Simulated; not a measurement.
**Redistribution: C3H5Br + CH2Br2 → C3H6 + CHBr3**

Species: C3H5Br (allyl bromide) `C=CCBr`, singlet; CH2Br2 (dibromomethane) `BrCBr`, singlet; C3H6 (propene) `C=CC`, singlet; CHBr3 (bromoform) `BrC(Br)Br`, singlet. The partners trade Br for H; both sit on C, so the bond types are kept.

Shapes, held fixed at every level: PBE0-D4/def2-TZVP. Flexible molecules stand in one conformer, not always the lowest. Programs: an electronic-structure code. The zero-point and thermal change to 298 K, harmonic and unscaled (PBE0-D4/def2-TZVP), is -2.9 kJ/mol.

```tsv
level	kind	ΔH(298 K) (kJ/mol)	less CCSD(T)/def2-TZVPP	core time (sum over the molecules)
HF/def2-TZVPP	Hartree–Fock	+43.9	+17.2	–
r2SCAN-D4/def2-TZVPP	meta-GGA	+24.8	-1.9	45 s
BHLYP-D4/def2-TZVPP	global hybrid	+29.7	+3.0	31 s
r2SCAN0-D4/def2-TZVPP	global hybrid	+28.2	+1.5	51 s
wB97M-V/def2-TZVPP	range-separated hybrid	+25.0	-1.7	1.7 min
MP2/def2-TZVPP	perturbation theory	+21.1	-5.6	–
CCSD(T)/def2-TZVPP	coupled cluster or CI	+26.7	0.0	14 min
```

The highest level, CCSD(T)/def2-TZVPP, gives ΔH(298 K) = +26.7 kJ/mol; the levels span +21.1 to +43.9. The column of differences is taken from that level and isn't an error. No measured value is set beside it here. Relativity is left out for Br. Outer-core shells of Br are correlated, in sets that cover them unevenly. Core time is wall time times threads, on shared x86 and Arm servers, and rough.

Time and hardware: 24 timed runs behind this (inputs of 5 to 9 atoms) took 1.1 s to 2.4 min of wall time each (median 5.3 s), on 2 to 4 threads of Arm Neoverse V1 or Intel Xeon Platinum 8488C (where recorded). Some hosts were shared, and the program was a development build.
